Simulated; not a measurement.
The gradient vanishes at this geometry of Ga3O2.

```xyz
5

Ga     1.6112    -0.0045     0.0000
Ga    -0.7622     1.3588     0.0000
Ga    -0.8143    -1.4791     0.0000
O      0.1158     0.1400     1.2657
O      0.1158     0.1400    -1.2657
```
Charge 0, spin multiplicity 2.

Is this stationary point a minimum or a saddle point for PBE-D3(BJ)/def2-TZVP, unrestricted as run? Give the evidence from the Hessian.

First-order saddle, 116i cm⁻¹. Vibrational wavenumbers (cm⁻¹): 116i, 119, 151, 170, 238, 294, 302, 461, 580. The lowest imaginary mode moves mainly O4, O5. Stepping along it and relaxing lowers the energy by 22.8 kcal/mol: the atoms rearrange to a network that is planar, 5 bonds (1 Ga with 1 neighbour, 2 Ga with 2 neighbours, 1 O with 2 neighbours, 1 O with 3 neighbours), and the point group is then C2v (minimum). The finite-difference Hessian keeps the D3 coordination weights fixed. At the final point <S²> = 0.75. The multiplicity was held at 2; other spin states were not compared, and one may lie lower.
